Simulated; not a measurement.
Results of a calculation; reference values are marked as such.
All-electron atom: Cd2+ in [Kr] 4d10 (the NIST ground configuration). Code: a radial shooting solver on a logarithmic mesh with Libxc functionals. Model: Dirac Kohn-Sham, HCTH/407, spin-unpolarised, spherical densities, finite nucleus; Fermi nuclear charge, rms radius 4.6087 fm.

Spin-orbit splittings of the eigenvalues, e(l+1/2) - e(l-1/2), with zeta = 2 splitting/(2l+1) and mean radii in bohr:

shell	occ.	splitting (eV)	zeta (eV)	<r> j=l-1/2	<r> j=l+1/2
2p	6	192.5	128.3	0.1112	0.1164
3p	6	34.47	22.98	0.3490	0.3600
3d	10	7.028	2.811	0.3319	0.3354
4p	6	5.830	3.887	0.9374	0.9679
4d	10	0.7290	0.2916	1.231	1.248
5p	0	0.4725	0.3150	2.944	3.021

The calculation behind this took 0.15 s of wall time on one thread (processor not recorded).
